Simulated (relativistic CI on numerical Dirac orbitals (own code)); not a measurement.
# Sensitivity of the levels of Es LII to α and to the nuclear radius

Computed by Dirac-Coulomb-Breit CI, KLI orbitals optimised for each configuration, derivatives by finite differences, unscaled Slater integrals, QED left out (own radial code, finite nucleus).

CI space (outside the closed core [Ar] 3d10): 4s²4p⁶4d¹⁰4f², 4s²4p⁶4d⁹4f³, 4s²4p⁵4d¹⁰4f³, 4s²4p⁶4d¹⁰4f5s, 4s²4p⁶4d¹⁰4f5p, 4s4p⁶4d¹⁰4f³, 4s²4p⁶4d¹⁰5s², 4s²4p⁶4d⁹4f²5s. Levels of other configurations are missing.

With x = (α/α₀)² − 1 an excitation energy changes as ω = ω₀ + qx; K = 2q/ω₀ is the relative enhancement. Terms are leading LS components, so labels can repeat. The field-shift factor is F = δν/δ⟨r²⟩ for the transition from the lowest level.

Lowest level 4s²4p⁶4d¹⁰4f² ³H4.

| Level | ω₀ (cm⁻¹) | q (cm⁻¹) | K | F (GHz/fm²) |
| --- | --- | --- | --- | --- |
| 4s²4p⁶4d¹⁰4f² ³F2 | 42563 | 5542 | 0.26 | 1.71 |
| 4s²4p⁶4d¹⁰4f² ³P0 | 156721 | 14560 | 0.186 | 6.25 |
| 4s²4p⁶4d¹⁰4f² ³H5 | 178436 | 172600 | 1.93 | 26.8 |
| 4s²4p⁶4d¹⁰4f² ¹G4 | 200159 | 172400 | 1.72 | 27.4 |
| 4s²4p⁶4d¹⁰4f² ³F3 | 203351 | 174600 | 1.72 | 27.6 |
| 4s²4p⁶4d¹⁰4f² ¹I6 | 253089 | 183000 | 1.45 | 30.4 |
| 4s²4p⁶4d¹⁰4f² ³P2 | 259659 | 172700 | 1.33 | 29 |
| 4s²4p⁶4d¹⁰4f² ³P1 | 291346 | 177000 | 1.21 | 30.2 |
| 4s²4p⁶4d¹⁰4f² ³H6 | 387531 | 331700 | 1.71 | 52.9 |
| 4s²4p⁶4d¹⁰4f² ³F4 | 389482 | 347000 | 1.78 | 54.7 |
| 4s²4p⁶4d¹⁰4f² ¹D2 | 453773 | 345900 | 1.52 | 56.3 |
| 4s²4p⁶4d¹⁰4f² ¹S0 | 574633 | 338000 | 1.18 | 59.1 |
| 4s²4p⁶4d⁹4f³ ⁵H°4 | 2623265 | 27900 | 0.0213 | 166 |
| 4s²4p⁶4d⁹4f³ ⁵H°3 | 2629566 | 39740 | 0.0302 | 167 |
| 4s²4p⁶4d⁹4f³ ⁵G°2 | 2638725 | 38700 | 0.0293 | 165 |
| 4s²4p⁶4d⁹4f³ ³H°5 | 2648400 | 26700 | 0.0202 | 166 |
| 4s²4p⁶4d⁹4f³ ³L°7 | 2669939 | 20840 | 0.0156 | 166 |
| 4s²4p⁶4d⁹4f³ ³K°6 | 2670344 | 22250 | 0.0167 | 166 |
| 4s²4p⁶4d⁹4f³ ³D°2 | 2673402 | 33150 | 0.0248 | 167 |
| 4s²4p⁶4d⁹4f³ ⁵D°1 | 2689442 | 38490 | 0.0286 | 168 |
| 4s²4p⁶4d⁹4f³ ³G°4 | 2708932 | 32030 | 0.0236 | 169 |
| 4s²4p⁶4d⁹4f³ ³F°3 | 2724935 | 35270 | 0.0259 | 168 |
| 4s²4p⁶4d⁹4f³ ⁵D°0 | 2740318 | 55890 | 0.0408 | 172 |

At this charge energies of transitions that change n are usually good to better than 1 %, and those within a shell (Δn = 0) to a few per cent.
